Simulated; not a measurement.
A saddle search, step by step

CH4O2Zn, singlet, CAM-B3LYP-D4/def2-TZVP. Settings; a guess of the unstable mode was typed too, and convergence needs a confirmed negative curvature besides the force tolerance:

```yaml
hamiltonian: {xc: {name: CAM-B3LYP}, dispersion: d4}
saddle:
  f_tol: 0.05
  max_steps: 40
```

Start:

Zn1  (0.087, -0.125, 0.912)
O2  (0.537, -0.464, -1.097)
C3  (-0.313, 0.488, -1.292)
H4  (-1.076, 0.890, 0.220)
O5  (0.685, -0.904, 2.222)
H6  (-1.445, 0.093, -1.583)
H7  (-0.123, 1.538, -1.507)
H8  (1.587, -1.559, 2.065)
(Å)

| step | energy less the last (meV) | largest force component (eV/Å) |
| --- | --- | --- |
| 1 | 1200.2 | 5.900 |
| 2 | 735.8 | 8.231 |
| 3 | 121.2 | 1.495 |
| 4 | 44.0 | 1.187 |
| 5 | 23.5 | 0.828 |
| 6 | 8.7 | 0.340 |
| 7 | 4.3 | 0.137 |
| 8 | 3.3 | 0.073 |
| 9 | 3.0 | 0.054 |
| 10 | 2.3 | 0.079 |
| 11 | 1.5 | 0.069 |
| 12 | 0.4 | 0.050 |
| 13 | 0.0 | 0.046 |
| 14 | 0.0 | 0.004 |

Step 6, positions (Å) and forces (eV/Å):

```csv
atom,x,y,z,Fx,Fy,Fz
Zn1,0.081,-0.174,0.851,-0.084,0.029,-0.156
O2,0.509,-0.426,-1.156,0.091,-0.033,0.035
C3,-0.398,0.454,-1.276,-0.094,0.100,0.044
H4,-1.010,0.862,0.191,0.003,0.013,0.117
O5,0.758,-0.956,2.295,0.340,-0.185,-0.006
H6,-1.402,0.184,-1.622,-0.022,-0.098,-0.036
H7,-0.145,1.502,-1.476,0.090,-0.013,-0.013
H8,1.547,-1.491,2.133,-0.323,0.188,0.014
```

Step 8, positions (Å) and forces (eV/Å):

```
atom       x       y       z      Fx      Fy      Fz
 Zn1   0.077  -0.176   0.844  -0.022  -0.016   0.011
  O2   0.512  -0.422  -1.155   0.027  -0.003   0.047
  C3  -0.400   0.455  -1.274   0.032  -0.011  -0.039
  H4  -1.014   0.870   0.207  -0.010   0.011   0.060
  O5   0.761  -0.952   2.294   0.056   0.017  -0.064
  H6  -1.400   0.171  -1.622   0.003  -0.002   0.005
  H7  -0.137   1.501  -1.477  -0.014  -0.012   0.000
  H8   1.540  -1.490   2.124  -0.073   0.017  -0.019
```

Step 13, positions (Å) and forces (eV/Å):

| atom | x | y | z | Fx | Fy | Fz |
| --- | --- | --- | --- | --- | --- | --- |
| Zn1 | 0.076 | -0.168 | 0.844 | 0.020 | 0.001 | -0.017 |
| O2 | 0.531 | -0.407 | -1.124 | 0.046 | -0.031 | 0.005 |
| C3 | -0.399 | 0.455 | -1.255 | -0.028 | 0.026 | 0.013 |
| H4 | -1.017 | 0.879 | 0.196 | 0.000 | -0.002 | -0.040 |
| O5 | 0.787 | -0.918 | 2.291 | 0.038 | -0.041 | 0.020 |
| H6 | -1.386 | 0.145 | -1.615 | -0.034 | 0.003 | 0.003 |
| H7 | -0.153 | 1.498 | -1.485 | -0.003 | 0.014 | 0.005 |
| H8 | 1.501 | -1.529 | 2.087 | -0.040 | 0.030 | 0.010 |

Last step (14):

Zn1  (0.080, -0.158, 0.847)
O2  (0.539, -0.400, -1.127)
C3  (-0.397, 0.454, -1.260)
H4  (-1.014, 0.883, 0.199)
O5  (0.787, -0.920, 2.292)
H6  (-1.387, 0.136, -1.609)
H7  (-0.161, 1.499, -1.491)
H8  (1.493, -1.537, 2.087)
(Å)

The run took about 4.8 min on 4 CPU threads of a Oxide Virtual Turin-like (shared host).
